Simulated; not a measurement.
Values are calculated unless marked as measured or tabulated.
Species: the radium ion Ra15+. Configuration: [Xe] 4f14 5d5.

Code: a radial shooting solver on a logarithmic mesh with Libxc functionals. Model: Dirac Kohn-Sham, PBE, spin-unpolarised, spherical densities, finite nucleus; open shells fill j = l - 1/2 first; Fermi nuclear charge, rms radius 5.7211 fm.

Energy parts (eV):
total: -679415.50
kinetic: 813299.23
electron-nucleus: -1716879.89
Hartree: 235900.71
exchange-correlation: -11735.55

Orbitals (lengths in bohr, moments of r in powers of bohr; r(max) is where P^2 peaks):
\begin{tabular}{lrrrrrr}
orbital & occ. & eigenvalue (eV) & r(max) & <r> & <1/r> & <r^4> \\ \hline
1s1/2 & 2 & -104181.9 & 0.008784 & 0.01457 & 113.4 & 2.478e-07 \\
2s1/2 & 2 & -19356.97 & 0.05190 & 0.06046 & 28.42 & 0.00003436 \\
2p1/2 & 2 & -18662.52 & 0.03743 & 0.04921 & 28.39 & 0.00001987 \\
2p3/2 & 4 & -15587.22 & 0.04585 & 0.05889 & 21.65 & 0.00003508 \\
3s1/2 & 2 & -5007.668 & 0.1462 & 0.1572 & 10.39 & 0.001226 \\
3p1/2 & 2 & -4689.413 & 0.1356 & 0.1480 & 10.30 & 0.001047 \\
3p3/2 & 4 & -3988.973 & 0.1525 & 0.1655 & 8.527 & 0.001586 \\
3d3/2 & 4 & -3471.861 & 0.1177 & 0.1431 & 8.429 & 0.001016 \\
3d5/2 & 6 & -3326.510 & 0.1222 & 0.1483 & 8.055 & 0.001147 \\
4s1/2 & 2 & -1432.690 & 0.3263 & 0.3433 & 4.446 & 0.02544 \\
4p1/2 & 2 & -1290.628 & 0.3226 & 0.3424 & 4.339 & 0.02618 \\
4p3/2 & 4 & -1111.657 & 0.3557 & 0.3776 & 3.729 & 0.03835 \\
4d3/2 & 4 & -881.6086 & 0.3444 & 0.3765 & 3.545 & 0.04133 \\
4d5/2 & 6 & -848.2406 & 0.3541 & 0.3873 & 3.415 & 0.04602 \\
4f5/2 & 6 & -546.9754 & 0.3048 & 0.3814 & 3.133 & 0.05271 \\
4f7/2 & 8 & -538.6038 & 0.3091 & 0.3867 & 3.084 & 0.05551 \\
5s1/2 & 2 & -500.3476 & 0.6821 & 0.7139 & 1.985 & 0.4472 \\
5p1/2 & 2 & -445.7025 & 0.7032 & 0.7415 & 1.886 & 0.5304 \\
5p3/2 & 4 & -402.4589 & 0.7692 & 0.8082 & 1.678 & 0.7418 \\
5d3/2 & 4 & -319.1805 & 0.8281 & 0.8841 & 1.501 & 1.103 \\
5d5/2 & 1 & -312.0451 & 0.8481 & 0.9040 & 1.461 & 1.201 \\
6s1/2 & 0 & -243.6503 & 1.319 & 1.329 & 1.034 & 5.115 \\
6p1/2 & 0 & -221.9132 & 1.388 & 1.398 & 0.9797 & 6.307 \\
6p3/2 & 0 & -207.4388 & 1.492 & 1.492 & 0.9029 & 8.132 \\
\end{tabular}

The highest occupied level is 5d5/2 at -312.05 eV. Summed over all electrons, <r^2> = 15.54 bohr^2, which gives a Langevin (diamagnetic) susceptibility term of -12.3 x 10^-6 cm^3/mol. For comparison, the ionisation energy in NIST's Atomic Spectra Database is 324 eV (theoretical). In exact Kohn-Sham theory the highest level is minus the ionisation energy, but local and semilocal functionals leave it too shallow, through self-interaction and a potential that decays too fast; potentials with the right tail come closer. The electron density at the nucleus is 4.433e+06 e/bohr^3.

Beside tabulated values, note that spin-unpolarised runs miss the spin-polarisation part of the exchange energy of open shells.

Run time: the calculation behind this needed 0.26 s of wall time on one thread (processor not recorded).
